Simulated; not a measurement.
Wavefunction ladder for CH₄BNSSi (`B[SiH2]SC#N`)

Cartesian coordinates in Å:
```
B -0.699 -1.070 -0.375
Si 0.576 0.186 -1.158
S -0.915 0.826 0.463
C 0.129 0.774 1.787
N 0.812 0.762 2.716
H -1.721 -1.209 -0.979
H -0.353 -1.833 0.471
H 0.261 1.053 -2.320
H 1.910 0.511 -0.606
```

The species carries charge 0 and has multiplicity 1. The structure was optimised at the PBE0-D4/def2-TZVP level. It is one conformer, not always the lowest. Frozen core, restricted reference, the Gaussian-basis code of the program. CBS rows extrapolate triple and quadruple zeta; past MP2 they add the triple-zeta difference.

| basis | HF (Eh) | MP2 corr. |
| --- | --- | --- |
| def2-SVP | -805.43215 | -0.60467 |
| def2-TZVPP | -805.81299 | -0.75094 |
| def2-QZVPP | -805.83754 | -0.80413 |

Q: Estimate the CCSD correlation energy and the (T) correction in each basis where they were run (hartree).

A: 
| basis | CCSD corr. | (T) |
| --- | --- | --- |
| def2-SVP | -0.64921 | -0.02663 |
| def2-TZVPP | -0.78886 | -0.04161 |
| CBS(def2) | -0.88145 | as TZ |

Wall-clock times of runs on this molecule (9 atoms): PBE0-D4/def2-SVP single point, 1.7 s; PBE0-D4/def2-QZVPP single point, 14 s; MP2/def2-QZVPP single point, 35 s; PBE0-D4/def2-TZVP vibrational analysis, 3.3 min. They ran on 2 threads of Arm Neoverse V1. The hosts were shared, so the times are rough. The program was a development build.
